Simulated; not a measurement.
One change: `B[CH](Cl)[GaH2]` becomes `BC([SiH3])Cl`.

PBE0-D4/def2-TZVP geometries, multiplicity 1.  `B[CH](Cl)[GaH2]` holds a close contact that its SMILES doesn't draw: Ga···Cl 2.52 Å.

Scalar relativity is left out up to krypton.

```tsv
property	`B[CH](Cl)[GaH2]`
LUMO energy (PBE0/def2-TZVPP) / eV	-1.28
size of the dipole moment (PBE/def2-TZVPP) / D	1.15
HOMO energy (B3LYP/def2-TZVPP) / eV	-7.59
HOMO energy (ωB97M-V/def2-TZVPP) / eV	-9.95
HOMO energy (PBE0/def2-TZVPP) / eV	-7.81
size of the dipole moment (ωB97M-V/def2-TZVPP) / D	1.13
```

**Question.** Give the same properties after the change, and the shifts. (Best estimate.)

**Answer.** The program gave:
```tsv
property	`BC([SiH3])Cl`	shift
LUMO energy (PBE0/def2-TZVPP) / eV	-1.80	-0.52
size of the dipole moment (PBE/def2-TZVPP) / D	1.44	0.29
HOMO energy (B3LYP/def2-TZVPP) / eV	-7.80	-0.21
HOMO energy (ωB97M-V/def2-TZVPP) / eV	-10.28	-0.33
HOMO energy (PBE0/def2-TZVPP) / eV	-8.04	-0.23
size of the dipole moment (ωB97M-V/def2-TZVPP) / D	1.52	0.39
```

With PBE0 the HOMO falls by 0.23 eV and the LUMO falls by 0.52 eV, so the gap narrows by about 0.29 eV. PBE moves the HOMO by -0.04 eV and ωB97M-V by -0.33 eV. The zero-point energy changes by 29.0 kJ/mol with +3 modes. Dipoles are sizes alone; their direction can turn.

B3LYP here is the variant with VWN-RPA as its local correlation; programs differ in this.

Positive LUMOs are unbound, so they and the gaps depend on the basis.

Wall-clock times of runs on species here (9 to 10 atoms): PBE0-D4/def2-TZVPP single point (2 runs), 7.5 to 13 s each; B97M-V/def2-TZVPP single point (2 runs), 19 s each; PBE0-D4/def2-TZVP relaxation (2 runs), 69 s to 2.3 min each; PBE0-D4/def2-TZVP vibrational analysis (2 runs), 4.1 to 4.4 min each. They ran on 2 to 4 threads of Intel Xeon Platinum 8259CL (where recorded). Some hosts were shared with other jobs. The program was a development build.
